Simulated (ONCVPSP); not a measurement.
**lutetium (Lu): ONCV pseudisation with LDA (Perdew-Wang 92), scalar-relativistic reference atom.**

- Element: lutetium (Lu)
- Generator: ONCVPSP 4.0.1
- Type: optimised norm-conserving Vanderbilt (ONCV)
- Functional: LDA (Perdew-Wang 92)
- Relativity: scalar-relativistic
- Frozen core: [Kr] 4d10
- Valence charge: 25
- Reference configuration: 4f14 5s2 5p6 5d1 6s1.5 6p0.5
- Partial waves: 5s+6s: rc 1.60 bohr, ncon 3, nbas 7, qcut 8.7 1/bohr, 2 projectors; 5p+6p: rc 2.15 bohr, ncon 5, nbas 8, qcut 7.5 1/bohr, 2 projectors; 5d: rc 3.05 bohr, ncon 5, nbas 9, qcut 4.9 1/bohr, 2 projectors, debl 2.6 Ha; 4f: rc 1.00 bohr, ncon 4, nbas 9, qcut 16 1/bohr, 2 projectors, debl 2.7 Ha
- Local potential: polynomial inside 0.75 bohr (lpopt 1, dvloc0 0 Ha)
- Core correction: Teter function, fcfact 1.75, rcfact 1.4

All-electron outer shells of the reference configuration (LDA (PZ), scalar-relativistic, ld1.x):

| shell | level (eV) | outermost node (bohr) | outermost maximum (bohr) |
| --- | --- | --- | --- |
| 4p | -358.22 | 0.25 | 0.47 |
| 4d | -192.46 | 0.23 | 0.48 |
| 5s | -61.95 | 0.57 | 1.04 |
| 5p | -32.53 | 0.61 | 1.19 |
| 4f | -10.56 | – | 0.47 |
| 6s | -5.27 | 1.41 | 3.00 |
| 5d | -2.50 | 0.68 | 1.84 |
| 6p | -1.75 | 1.73 | 4.21 |

**Question.** Does this generation succeed?

**Answer.** No. ONCVPSP 4.0.1 stopped with "ERROR pspot: first pseudo wave function has node, program will stop": the optimised pseudo-wave of the first projector has a node, so the radial equation cannot be inverted for a potential. It happened in the s channel.

Run time: the ONCVPSP run behind this lasted 0.26 s of wall time on one thread (processor not recorded).
